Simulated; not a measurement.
The numbers below are computed, except where a source is named.
Correlation energies from several functionals, in hartree. Species: Fr [Rn] 7s1; Ca [Ar] 4s2; Po+ [Hg] 6p3; Rh43+ [He]. Level of theory: non-relativistic Kohn-Sham, LDA (Slater exchange, Perdew-Wang correlation), spin-polarised, spherical densities, point nucleus (a radial shooting solver on a logarithmic mesh with Libxc functionals). Every spin shell is full or empty, so the densities are truly spherical. Functionals are evaluated on that one density, not self-consistently.

functional       Fr        Ca      Po+      Rh43+
PW92        -9.0785   -1.5762  -8.6983   -0.29066
VWN5        -9.1144   -1.5832  -8.7338   -0.29133
Wigner      -4.6672   -1.0194  -4.4293   -0.11204
PBEsol      -6.0037  -0.89957  -5.7397  -0.063095
AM05        -8.5644   -1.4320  -8.2057   -0.25319
TPSS        -5.3633  -0.77813  -5.1249  -0.049240
revTPSS     -5.4090  -0.79815  -5.1677  -0.051005
SCAN        -5.4011  -0.77392  -5.1609  -0.045697
B95         -6.6749  -0.91091  -6.3716   -0.10547
Tao-Mo      -5.2483  -0.71602  -5.0151  -0.033590

Run times: 4 timed runs behind this took 0.04 to 0.22 s of wall time each, on one thread (processor not recorded).
